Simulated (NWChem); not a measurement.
Molecule: C₃H₁₁FGaN; SMILES of its parts CN(C)C.[F][GaH2]

```xyz
17

Ga    -0.4717     1.0242     0.0000
H     -1.1578     1.2047     1.4064
H     -1.1578     1.2047    -1.4064
F      1.2575     1.5210     0.0000
C     -1.1548    -1.8720     0.0000
N      0.0488    -1.0422     0.0000
C      0.8559    -1.2667     1.2042
C      0.8559    -1.2667    -1.2042
H     -0.8996    -2.9471     0.0000
H     -1.7566    -1.6497    -0.8927
H     -1.7566    -1.6497     0.8927
H      1.6967    -0.5604     1.1965
H      1.2324    -2.3047     1.2400
H      0.2453    -1.0716     2.0965
H      1.2324    -2.3047    -1.2400
H      0.2453    -1.0716    -2.0965
H      1.6967    -0.5604    -1.1965
```
Atoms are numbered in this order, from 1.

Computed with NWChem. Medium grid unless said otherwise, to which SCAN and Minnesota functionals are sensitive. All runs use the structure optimised with PBE0/def2-SVP. No frequency run checked for a minimum.

Q: Order these by “orbital gap (eV)”, lowest first: LDA (Slater exchange, PW92)/def2-SVP; PW6B95/def2-SVP; B3LYP/def2-SVP; r2SCAN/def2-SVP; revPBE/def2-SVP.

A: LDA (Slater exchange, PW92)/def2-SVP (5.99), revPBE/def2-SVP (6.30), r2SCAN/def2-SVP (6.99), B3LYP/def2-SVP (7.97), PW6B95/def2-SVP (8.54)
